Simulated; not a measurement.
nido-2,3-C2B4H8 (Et for H, site b on B) (C₄H₁₂B₄). Total charge 0; triplet. Geometry PBE-D4/def2-SVP, that of the neutral singlet; atoms count from 1.

Cartesian coordinates in Å:
```
C -1.242 1.117 -1.881
B -1.179 1.428 -0.378
B 0.504 -0.576 -1.253
B 0.014 0.249 0.271
B -1.212 -0.292 -0.854
C -0.368 0.079 -2.335
H -2.091 1.423 -2.514
H -1.956 2.068 0.288
H 1.129 -1.606 -1.323
C 0.328 -0.157 1.777
C 1.667 -0.877 1.988
H -0.505 -0.809 2.119
H 0.273 0.742 2.427
H 1.823 -1.161 3.049
H 1.730 -1.805 1.383
H 2.525 -0.239 1.690
H -2.093 -1.099 -0.695
H -0.558 -0.398 -3.310
H 0.052 1.616 0.058
H 1.158 0.298 -0.507
```

At PBE0-D4/def2-TZVP a singlet of charge 0 lies 4.84 eV below the triplet at the same geometry.

Problem. Estimate the Mulliken populations from the PBE0/def2-TZVP orbitals of the program.

Solution. 
```tsv
atom	charge (e)	spin (α − β)
C1	-0.24	0.48
B2	0.00	0.34
B3	0.00	0.33
B4	-0.27	0.06
B5	0.04	0.15
C6	-0.24	0.46
H7	0.14	-0.01
H8	0.04	-0.02
H9	0.04	-0.02
C10	-0.25	0.00
C11	-0.37	0.00
H12	0.13	0.00
H13	0.12	0.01
H14	0.13	0.00
H15	0.13	0.00
H16	0.13	0.00
H17	0.05	-0.01
H18	0.14	-0.01
H19	0.14	0.10
H20	0.15	0.10
```
Mulliken values depend strongly on the basis.

Problem. Where does the spin sit?

Solution. Summed by element: C 0.95, B 0.89, H 0.16, of 2 unpaired in all. Largest on single atoms: C1 0.48, C6 0.46, B2 0.34.

Problem. And the Mayer bond orders between heavy atoms (over 0.3)?

Solution. C1–B2 0.88 (1.54 Å); C1–B5 0.57 (1.74 Å); C1–C6 1.16 (1.43 Å); B2–B4 0.58 (1.80 Å); B2–B5 0.43 (1.79 Å); B3–B4 0.60 (1.80 Å); B3–B5 0.43 (1.78 Å); B3–C6 0.89 (1.54 Å); B4–B5 0.61 (1.75 Å); B4–C10 1.04 (1.59 Å); B5–C6 0.59 (1.74 Å); C10–C11 0.98 (1.54 Å).
